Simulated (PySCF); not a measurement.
Isomers of C5H9FSi2, one GFN2-xTB conformer each. Single-point energies are computed at PBE0/pcSseg-1 (PySCF, gas phase, no added dispersion term), electronic only.

```tsv
SMILES	GFN2-xTB relative energy (kcal/mol)
CC1=C[SiH2]C=C[Si@@H]1F	0.0
CC#C[Si@H]1C[Si@@H](F)C1	17.7
C#C[C@@H]1CC[SiH2][Si@H]1F	7.5
C=C[Si@@H]1[SiH2]C(F)=C1C	62.3
```

Conformers: `[CH3:1][C:2]1=[CH:3][SiH2:4][CH:5]=[CH:6][Si@@H:7]1[F:8]` with C2–C3–Si4–C5 18°, C3–Si4–C5–C6 -18°, C5–C6–Si7–F8 137°, C1–C2–Si7–C6 161°; `[CH:1]#[C:2][C@@H:3]1[CH2:4][CH2:5][SiH2:6][Si@H:7]1[F:8]` with C2–C3–C4–C5 -70°, C3–C4–C5–Si6 -54°, C4–C5–Si6–Si7 29°, C5–Si6–Si7–F8 -112°; `[CH2:1]=[CH:2][Si@@H:3]1[SiH2:4][C:5]([F:6])=[C:7]1[CH3:8]` with C1–C2–Si3–Si4 64°.

**Question.** What does PBE0/pcSseg-1 give for the same structures?

**Answer.** 
| SMILES | PBE0/pcSseg-1 E (Eh) | PBE0/pcSseg-1 (kcal/mol) | GFN2-xTB (kcal/mol) | point group |
| --- | --- | --- | --- | --- |
| CC1=C[SiH2]C=C[Si@@H]1F | -874.17990 | 0.0 | 0.0 | C1 |
| CC#C[Si@H]1C[Si@@H](F)C1 | -874.17075 | 5.7 | 17.7 | – |
| C#C[C@@H]1CC[SiH2][Si@H]1F | -874.13596 | 27.6 | 7.5 | C1 |
| C=C[Si@@H]1[SiH2]C(F)=C1C | -874.09010 | 56.4 | 62.3 | C1 |

Both levels put the same isomer lowest; measured from each level's own lowest isomer, the values differ by up to 20.1 kcal/mol (C#C[C@@H]1CC[SiH2][Si@H]1F: 7.5 against 27.6). As drawn, the lowest has an Si–F bond, which the highest lacks; the highest has a four-membered ring and an Si–Si bond, which the lowest lacks.

**Question.** Which frontier levels, dipoles and rotational constants go with these structures?

**Answer.** 
| SMILES | HOMO (eV, PBE0/pcSseg-1) | LUMO (eV) | dipole (D) | A, B, C (MHz) |
| --- | --- | --- | --- | --- |
| CC1=C[SiH2]C=C[Si@@H]1F | -7.83 | -1.22 | 1.32 | 2005, 1253, 817.1 |
| CC#C[Si@H]1C[Si@@H](F)C1 | -7.57 | -0.16 | 1.71 | 2499, 705.6, 633.3 |
| C#C[C@@H]1CC[SiH2][Si@H]1F | -7.35 | -0.72 | 1.61 | 1715, 1273, 943.9 |
| C=C[Si@@H]1[SiH2]C(F)=C1C | -7.40 | -0.89 | 1.94 | 1827, 1108, 848.9 |

Cost: 4 timed runs behind this (PBE0/pcSseg-1 NMR shielding; inputs of 17 atoms) took 33 s to 2.1 min of wall time each, on one thread of various Arm Neoverse and Intel Xeon processors. The hosts were shared with other jobs.
